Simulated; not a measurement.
Trial structure: H9Si4 (intended: SMILES [SiH3][SiH][SiH2][SiH3]), all coordinates scaled by 1.25.

```xyz
13

Si     2.9032     1.7813    -0.2389
Si     1.6165    -0.7539    -0.6378
Si    -0.8306    -1.6387     0.6078
Si    -3.1868    -0.1442    -0.1584
H      4.6241     1.7998    -0.8668
H      3.0064     2.3630     1.5036
H      1.9918     3.0933    -1.1420
H      2.8960    -2.0985    -0.6526
H     -1.0676    -3.4245     0.2030
H     -0.7360    -1.6677     2.4551
H     -4.6466    -0.4327     0.9028
H     -2.8639     1.6599    -0.1076
H     -3.7065    -0.5369    -1.8682
```
Charge 0, spin multiplicity 2.

Calculation: B3LYP (VWN5)/def2-TZVP, unrestricted.

After 32 energy evaluations the energy has fallen by 194.3 kcal/mol and the intended bonds are there. Against the start, all the stretched bonds have shortened, among them Si1–Si2 (2.87 → 2.34 Å), Si1–H5 (1.83 → 1.48 Å), Si1–H6 (1.84 → 1.49 Å), Si1–H7 (1.84 → 1.48 Å), Si2–Si3 (2.88 → 2.34 Å), Si2–H8 (1.86 → 1.49 Å), Si3–Si4 (2.89 → 2.35 Å), Si3–H9 (1.85 → 1.49 Å). The end point (C1): minimum.

Final geometry:
```xyz
13

Si     2.1626     1.4077    -0.2639
Si     1.3828    -0.7897    -0.4467
Si    -0.6533    -1.3693     0.5551
Si    -2.4157     0.0044    -0.1805
H      3.3386     1.5912    -1.1494
H      2.5657     1.7543     1.1244
H      1.0925     2.3440    -0.6859
H      2.4533    -1.7884    -0.1722
H     -0.9541    -2.7821     0.2024
H     -0.5672    -1.2904     2.0406
H     -3.6895    -0.4013     0.4643
H     -2.1436     1.4221     0.1637
H     -2.5721    -0.1025    -1.6520
```

At the end point <S²> = 0.75. Bonds are judged by distance (1.2 times the sum of covalent radii, 1.32 for bridging hydrogen, 1.5 where pieces are held stiffly; atoms across a flat four-ring of two O, N, S or halogen bridges, and doubly bridged s-block atoms, are not joined).
